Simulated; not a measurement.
Ru4+, 40 electrons, occupied as [Kr] 4d3 5s1 (not the ground configuration). Method: scalar-relativistic Kohn-Sham, PBEsol, spin-polarised, spherical densities, finite nucleus; open shells are filled with parallel spins first (spin-orbit coupling, left out, can overturn this in heavy ions); Fermi nuclear charge, rms radius 4.4809 fm; computed with a radial shooting solver on a logarithmic mesh with Libxc functionals.

Local quantities along the radius. ELF = 1/(1 + alpha^2) is the electron localisation function; alpha = (tau - tau_W)/tau_unif compares the Pauli kinetic energy density with that of the uniform gas (summed over spins). tau is taken from the large components.

```
   r/bohr * ELF (the largest magnitude, 1, reaches the edge; | marks zero)
 0.001731 |                                                      *
  0.00229 |                                                      *
  0.00303 |                                                      *
 0.003977 |                                                      *
 0.005263 |                                                      *
 0.006963 |                                                      *
  0.00914 |                                                      *
  0.01209 |                                                      *
    0.016 |                                                     *
  0.02117 |                                                   *
  0.02779 |                                             *
  0.03677 |                            *
  0.04865 |                *
  0.06437 |                      *
  0.08449 |                                    *
   0.1118 |                                         *
   0.1479 |                              *
   0.1957 |               *
   0.2569 |                          *
   0.3399 |                                         *
   0.4497 |                                     *
   0.5903 |             *
    0.781 |                   *
    1.033 |                                         *
    1.367 |                                  *
    1.795 |                  *
    2.375 |                  *
    3.142 |                          *
    4.157 |                      *
    5.457 |     *
```

On this mesh the ELF has minima near r = 0.049, 0.20, 0.68, 2.1 bohr, which separate the shells, and maxima near 0.11 (0.77), 0.39 (0.77), 1.0 (0.76), 3.6 (0.50).

Run time: the calculation behind this needed 0.24 s of wall time on one thread of Arm Neoverse N1. The host was shared with other jobs.
